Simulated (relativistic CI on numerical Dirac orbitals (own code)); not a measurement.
Po3+: what numerical and physical settings do to a radial Dirac CI calculation

Reference input:

```
atom Po  Z=84  charge=3  electrons=81
nucleus A=209  rms_radius_fm=5.5628
hamiltonian dirac-coulomb  breit=on  qed=on  c_scale=1
orbitals kli  potential=per-configuration
slater_scale 1
correlation none
mixing on
grid step=0.0125 r_max=80.9
scf mixing=0.4 start=green max_iterations=150 tolerance=2e-08 node_fill=0.05
configurations
  [Xe] 4f14 5d10 6s2 6p
  [Xe] 4f14 5d10 6s 6p2
  [Xe] 4f14 5d10 6s2 6d
  [Xe] 4f14 5d10 6p3
  [Xe] 4f14 5d10 6s2 7s
end
```

Computed lowest total energy -22183.45998 Ha, first excitation 27628.8 cm⁻¹, 60 SCF steps. Runs with settings changed; * marks those that are bad on purpose:

| Changed | Outcome | Lowest level | ΔE (Ha) | First excitation (cm⁻¹) | SCF steps | Message |
| --- | --- | --- | --- | --- | --- | --- |
| SCF tolerance 1e-06, SCF mixing 0.7 | converged | 6s2.6p 2P°_1/2 | 5.46e-10 | 27628.8 | 50 |  |
| start potential previous, node fill of the KLI weights 0.01 | converged | 6s2.6p 2P°_1/2 | 0.0101 | 27484.0 | 52 |  |
| Breit term off | converged | 6s2.6p 2P°_1/2 | -27 | 27995.0 | 60 |  |
| SCF tolerance 0.3 * | converged | 6s2.6p 2P°_1/2 | 0.609 | 28751.3 | 15 |  |
| Slater scale 2 * | converged | 6s2.6p 2P°_1/2 | -0.0322 | 25035.5 | 60 |  |

With so few configurations and no correlation, terms lie too far apart (by 10 to 50 % near neutrality), their order can be wrong, and levels of other configurations are missing.
